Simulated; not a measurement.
# A correction line for wB97M-V/def2-TZVPP: atomisation energy

The atomisation energy (no zero-point term) in kJ/mol of 8 molecular compounds of S: x at wB97M-V/def2-TZVPP, y at CCSD(T)/CBS estimate. Shapes, held fixed at every level: PBE0-D4/def2-TZVP. Flexible molecules stand in one conformer, not always the lowest. Programs: an electronic-structure code.

| molecule | x (kJ/mol) | y (kJ/mol) |
| --- | --- | --- |
| C2H6S (dimethyl sulfide) | 3229 | 3216 |
| BSiH5SO2 (SMILES OB(O)S[SiH3]) | 3747 | 3730 |
| C2H8SSi (SMILES CCS[SiH3]) | 4171 | ? |
| Si2SF6 (SMILES F[Si](F)(F)S[Si](F)(F)F) | 4176 | 4201 |
| C3H8S (2-propanethiol) | 4477 | 4462 |
| C2H6O3SSi (SMILES C=CS[Si](O)(O)O) | 5360 | 5358 |
| C3H10SSi (SMILES CCS[SiH2]C) | 5453 | 5437 |
| C5H13AlS (SMILES CC(C)[S][Al]([CH3])[CH3]) | 7577 | 7555 |

Q: Fit y = c + s·x to the known rows and predict y for C2H8SSi.

A: 
1. Means of the 7 rows: x = 4859.86, y = 4851.3.
2. Σ(Δx)² = 12497213, Σ(Δx·Δy) = 12455711, so the slope is 12455711/12497213 = 0.99668.
3. Intercept: 4851.3 − (0.99668) × 4859.86 = 7.6. The largest residual of the fit is 31.
4. C2H8SSi: 7.6 + 0.99668 × 4171 = 4165 kJ/mol.

CCSD(T)/CBS estimate gives 4160 kJ/mol, so the prediction is off by +5 kJ/mol, within the largest residual. The largest residual belongs to Si2SF6, which stands apart and tilts the line. Uncorrected, wB97M-V/def2-TZVPP misses C2H8SSi by +11 kJ/mol, and the other rows by 16 on average. The line removes about 55 % of this miss, partly by chance. Left out in turn, the other rows are missed by 16 kJ/mol on average, no better than no correction. The CBS estimate extrapolates MP2 from def2-TZVPP and def2-QZVPP and adds CCSD(T) − MP2 in the triple-zeta set, cores frozen.

Time and hardware: 24 timed runs behind this (inputs of 9 to 20 atoms) took 3 s to 2.2 min of wall time each (median 7 s), on 2 to 4 threads of AMD EPYC 7R13 or Arm Neoverse V1 (where recorded), plus one NVIDIA H100 GPU for 14 of the runs. Some hosts and some GPUs were shared with other jobs. The program was a development build.
